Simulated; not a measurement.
**Redistribution: CHBr3 + C2HF3 → CH2Br2 + C2BrF3**

Gas-phase species: CHBr3 (bromoform) `BrC(Br)Br`, singlet; C2HF3 (trifluoroethylene) `FC=C(F)F`, singlet; CH2Br2 `BrCBr`, singlet; C2BrF3 (bromotrifluoroethene) `FC(F)=C(F)Br`, singlet. The partners trade Br for H; both sit on C, so the bond types are kept.

Shapes, held fixed at every level: PBE0-D4/def2-TZVP. Programs: an electronic-structure code. The zero-point and thermal change to 298 K, harmonic and unscaled (PBE0-D4/def2-TZVP), is +0.6 kJ/mol.

| level | kind | ΔH(298 K) (kJ/mol) | less CCSD(T)/def2-TZVPP | core time (sum over the molecules) |
| --- | --- | --- | --- | --- |
| PBE-D4/def2-TZVPP | GGA | -10.1 | -2.9 | 23 s |
| r2SCAN-D4/def2-TZVPP | meta-GGA | -12.4 | -5.2 | 49 s |
| BHLYP-D4/def2-TZVPP | global hybrid | -7.7 | -0.5 | 33 s |
| PBE0-D4/def2-TZVPP | global hybrid | -11.2 | -4.0 | 31 s |
| wB97M-V/def2-TZVPP | range-separated hybrid | -9.5 | -2.3 | 1.8 min |
| B2PLYP/def2-TZVPP | double hybrid | -8.3 | -1.1 | 53 s |
| CCSD/def2-TZVPP | coupled cluster or CI | -8.1 | -0.9 | – |
| CCSD(T)/def2-TZVPP | coupled cluster or CI | -7.2 | 0.0 | – |

The highest level, CCSD(T)/def2-TZVPP, gives ΔH(298 K) = -7.2 kJ/mol; the levels span -12.4 to -7.2. The column of differences is taken from that level and isn't an error. No measured value is set beside it here. Relativity is left out for Br. Outer-core shells of Br are correlated, in sets that cover them unevenly. Core time is wall time times threads, on shared x86 and Arm servers, and rough.

Time and hardware: 32 timed runs behind this (inputs of 5 to 6 atoms) took 1.2 s to 2.4 min of wall time each (median 3.5 s), on 2 to 4 threads of Arm Neoverse V1 or Intel Xeon at 2.6 GHz (where recorded). Of these: PBE-D4/def2-TZVPP single point (4 runs), 1.2 to 2.5 s each; CCSD(T)/def2-TZVPP single point (4 runs), 11 s to 2.4 min each. This isn't a like-for-like benchmark. Some hosts were shared with other jobs. The program was a development build.
